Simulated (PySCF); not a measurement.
**C₆ coefficients of unlike pairs at BP86**

Calculated with PySCF 2.14 from the dipole response of each species, C₆(A,B) = (3/π) ∫ α_A(iu) α_B(iu) du, in atomic units, from isotropic polarisabilities. For ions this is the dispersion term alone; charge-induced terms of lower order in 1/R come first.

```tsv
species	configuration	basis	relativity	α (bohr³)	C₆ (like pair)
Cr	[Ar] 3d5 4s1 (7S)	aug-cc-pwCVTZ-DK with one added diffuse shell each of s, p, d, f, g type (11s10p8d5f4g)	spin-free X2C	69.12	575.3
At⁻	[Rn] (1S)	aug-cc-pwCVTZ-DK3 with one added diffuse shell each of s, d, f type (12s10p9d6f1g)	spin-free X2C	95.78	1515
Rh	[Kr] 4d8 5s1 (4F)	aug-cc-pwCVTZ-DK (11s10p8d4f3g)	spin-free X2C	52.86	458.2
Mn⁺	[Ar] 3d5 4s1 (7S)	def2-QZVPPD (11s6p5d4f2g)	none	28.36	147.8
```

Question: Estimate C₆ for At⁻ with Cr.

Answer: The integral gives 922.3. The combination rule 2 C_A C_B / (C_A α_B/α_A + C_B α_A/α_B) gives 922.1 and the geometric mean 933.7.

No spin-orbit coupling is included.

The other pairs:

| pair | C₆ |
| --- | --- |
| Rh, Cr | 506.1 |
| Mn⁺, Cr | 286.4 |
| Mn⁺, Rh | 259.9 |
| Rh, At⁻ | 831.6 |
| Mn⁺, At⁻ | 472.4 |
